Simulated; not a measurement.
Reactions of H4OS2Si (`O[SiH](S)S`).

Gas-phase electronic energies from the program, PBE0-D4/def2-TZVP geometries. CBS: MP2 limit from def2 TZ/QZ plus the TZ coupled-cluster correction, frozen cores. This one scheme is used for every species. Functionals use def2-TZVPP. For Ge outer-core shells are correlated without core-valence functions, which leaves a few kJ/mol of doubt a bond. Scalar relativity is left out up to krypton. Each species was taken in one conformer, which may not be the lowest.

```
                                           reaction  PBE0-D4 (kcal/mol)  CCSD(T)/CBS(def2) (kcal/mol)
      `O[SiH](S)S` + GeH₄ → `O[SiH](S)[GeH3]` + H₂S                13.3                          13.7
           `O[SiH](S)S` + HCl → `O[SiH](S)Cl` + H₂S                -9.1                          -9.8
        `O[SiH](S)S` + `C=N` → `C=N[SiH](S)S` + H₂O                13.2                          13.7
            `O[SiH](S)S` + H₂O → `O[SiH](O)S` + H₂S                -8.5                         -10.1
`O[SiH](S)S` + `N[SiH3]` → `N[SiH2][SiH](O)S` + H₂S                15.3                          17.1
```

Largest T1 diagnostic: 0.013, for `C=N[SiH](S)S`.

Wall times of runs on species here (2 to 12 atoms): PBE0-D4/def2-TZVPP single point (12 runs), 0.2 to 4.7 s each; CCSD(T)/def2-TZVPP single point (12 runs), 0.25 s to 3.8 min each. They ran on 2 to 4 threads of various Arm Neoverse and Intel Xeon processors (where recorded). Some hosts were shared, and the program was a development build.
